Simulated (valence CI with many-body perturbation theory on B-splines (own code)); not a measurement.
**Questions on Pa L**

Level of theory: valence CI with perturbative core correlation (CI+MBPT): six valence electrons over a frozen Dirac-Fock core [Kr], a basis of 7 s, 7 p, 8 d, 6 f, 4 g, 1 h functions for each j, with the one-electron correlation potential Σ1, the two-electron term Σ2, the three-electron term Σ3, Breit, model QED; selected CI, second order for the rest, scaled by the run's own slope (own B-spline code, finite nucleus).

No measured spectrum was set against this ion. As an estimate, large intervals hold to a few tenths of a per cent, small ones and those within an open d or f shell to about a per cent. Among the levels kept, up to 670 cm⁻¹ of a level comes from second order outside the variational space, and about a tenth of that is noise between levels of different J, which matters for small intervals. The list stops below the first excitations out of the core. Only levels of the ground parity were solved; by the run's estimate the other parity begins above the list, which can be wrong where configurations are misplaced.

Levels are named by their leading jj configuration (3d3/2^4 stands for four electrons in 3d with j = 3/2), which in mixed levels can hold well under half, so a name can repeat and another be missing.

Rates and lifetimes use the calculated energies. Strong lines usually hold to 10 to 20 %, long lifetimes can be off by a factor of two.

(1) What is the ground level?

(2) How well does LS coupling describe the low levels?

(3) What is the ionisation energy?

(4) Name the longest-lived excited levels whose lifetime is computed, and their main decay.

## Answers

(1) (4d3/2^4 4d5/2^2) J=4, composition 42 % 4d6 3F + 26 % 4d6 5D + 15 % 4d6 1G, g = 1.225.

(2) Among the lowest 20 levels the leading LS term, summed over configurations, holds 51 % on average. For single configurations the figures are 51 % in LS and 98 % in jj coupling. Terms mix most in the J = 2 level at 532880 cm⁻¹, where the leading one holds 27 %.

(3) 2768.4 eV; NIST lists 2766 ± 4 eV (theoretical).

(4) (4d3/2^4 4d5/2^2) J=2 at 31273 cm⁻¹ lives 130 s, mostly by E2 to (4d3/2^4 4d5/2^2) J=4; (4d3/2^4 4d5/2^2) J=0 at 111010 cm⁻¹ lives 319 ms, mostly by E2 to (4d3/2^4 4d5/2^2) J=2; (4d3/2^3 4d5/2^3) J=6 at 440560 cm⁻¹ lives 7.85 ms, mostly by E2 to (4d3/2^4 4d5/2^2) J=4.

Time and hardware: the calculation behind this needed 21 min of wall time on one thread of Intel Xeon at 2.3 GHz. The host was shared with other jobs, which can slow a run.
